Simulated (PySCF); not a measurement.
Structure with atom numbers: `[NH2:1][CH2:2][c:3]1[cH:4][cH:5][n:6]([SiH3:7])[cH:8]1`. Each H is labelled by its parent atom.

- structure optimised with GFN2-xTB
- NMR shieldings at PBE0/pcSseg-1/GIAO
- run in PySCF 2.14
- rapidly exchanging positions averaged, gas phase, non-relativistic, one computed conformer

Q: List the cross peaks expected in HSQC, COSY and HMBC spectra.

A: 

HSQC (one-bond C–H):
```csv
δH,δC
6.70 (H(C5)),128.5 (C5)
6.58 (H(C4)),119.1 (C4)
6.45 (H(C8)),125.6 (C8)
3.77 (H(C2)),44.9 (C2)
```

COSY cross peaks (H two or three bonds apart, from the bond graph; peaks can be absent where the dihedral angle is near 90°):
```csv
δH,δH
6.70 (H(C5)),6.58 (H(C4))
```

HMBC (two and three bonds, from the bond graph):
```csv
δH,δC
6.70 (H(C5)),"139.4 (C3), 125.6 (C8), 119.1 (C4)"
6.58 (H(C4)),"139.4 (C3), 128.5 (C5), 125.6 (C8), 44.9 (C2)"
6.45 (H(C8)),"139.4 (C3), 128.5 (C5), 119.1 (C4), 44.9 (C2)"
5.07 (H(Si7)),"128.5 (C5), 125.6 (C8)"
3.77 (H(C2)),"139.4 (C3), 125.6 (C8), 119.1 (C4)"
```

Shifts are taken against calculated references (same method and geometry level): TMS for ¹H, ¹³C.

Short H···H contacts in this conformer between protons four or more bonds apart (candidates for NOE cross peaks, intensity ∝ r⁻⁶): H(Si7)···H(C8) 2.67 Å, H(C2)···H(C8) 2.79 Å, H(C2)···H(C4) 2.79 Å.

OH and NH positions are those of a molecule without intermolecular hydrogen bonds; in solution they move with solvent, concentration and temperature, and exchange usually removes their couplings. Shifts are as computed. Against solution values, carbons near 30 ppm lie about +3 ppm off and those near 130 ppm about +5 ppm. Of 1309 compounds with measured shifts, 239 miss one by over three times the rms of a fit or turn the order of signals round; such compounds aren't used in these exercises.

Cost: the PBE0/pcSseg-1 NMR shielding run behind this (18 atoms in its input) took 28 s of wall time on one thread of Arm Neoverse V2, with a peak memory of 0.85 GiB. The host was shared, so the time is rough.
